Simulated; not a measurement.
Reactions of `[SiH3][CH2][SnH2][Cl]`.

Computed with an electronic-structure code on PBE0-D4/def2-TZVP structures; ΔE is electronic, products minus reactants. CBS: MP2 limit from def2 TZ/QZ plus the TZ coupled-cluster correction, frozen cores. This one scheme is used for every species. Elements past krypton have def2 core potentials. For Ge, I, Sn outer-core shells are correlated without core-valence functions, which leaves a few kJ/mol of doubt a bond. Scalar relativity is left out up to krypton. One conformer a species, not always the lowest.

| reaction | CCSD/CBS(def2) (kcal/mol) | MP2/CBS(def2) (kcal/mol) |
| --- | --- | --- |
| `[SiH3][CH2][SnH2][Cl]` + `OB(O)O[Si](Cl)(Cl)Cl` → `[Cl][SnH2][Si](Cl)(Cl)Cl` + `OB(O)OC[SiH3]` | 50.9 | 52.9 |
| `[SiH3][CH2][SnH2][Cl]` + `C=C=C` → `C=C=C[SiH3]` + `[CH3][SnH2][Cl]` | -2.0 | -2.3 |
| `[SiH3][CH2][SnH2][Cl]` + `COC(N)O` → `[NH2][SnH2][CH2][SiH3]` + `COC(O)Cl` | 29.6 | 28.2 |
| `[SiH3][CH2][SnH2][Cl]` + `C#C[SiH2]CO` → `[OH][SnH2][CH2][SiH3]` + `C#C[SiH2]CCl` | 9.9 | 8.5 |
| `[SiH3][CH2][SnH2][Cl]` + `B[SiH2]OC` → `[CH3][SnH2][Cl]` + `B[SiH2]OC[SiH3]` | 5.5 | 6.2 |
| `[SiH3][CH2][SnH2][Cl]` + `C=CC=N` → `C=[CH][SnH2][Cl]` + `N=CC[SiH3]` | 5.3 | 6.0 |
| `[SiH3][CH2][SnH2][Cl]` + `[AlH2][S][SiH3]` → `[Cl][SnH3]` + `[SiH3][CH2][AlH][S][SiH3]` | -3.5 | -2.8 |
| `[SiH3][CH2][SnH2][Cl]` + `C=S` → `[SiH3]CC=S` + `[Cl][SnH3]` | 4.1 | 4.2 |
| `[SiH3][CH2][SnH2][Cl]` + `F[B](Cl)[GeH3]` → `[Cl][SnH2][GeH3]` + `FB(Cl)C[SiH3]` | -20.3 | -20.2 |
| `[SiH3][CH2][SnH2][Cl]` + HI → `[Cl][SnH2][I]` + `C[SiH3]` | -28.5 | -29.2 |

(1) Give the CCSD(T)/CBS values in the same order. (An estimate is asked.)

Largest T1 diagnostic: 0.016, for `C=S`.

Answers

(1) The program gave: 50.5, -1.9, 28.3, 9.3, 5.6, 5.6, -3.6, 4.2, -19.7, -27.9 kcal/mol.

Wall-clock times of runs on species here (2 to 14 atoms): PBE0-D4/def2-TZVP relaxation (29 runs), 2 s to 3.1 min each on 2 to 4 threads, plus one NVIDIA H100 GPU for 3 of the runs; PBE0-D4/def2-TZVP vibrational analysis (19 runs), 3.6 s to 5.4 min each on 2 to 4 threads. They ran on various AMD EPYC, Arm Neoverse and Intel Xeon processors (where recorded). Some hosts and some GPUs were shared with other jobs. The program was a development build.
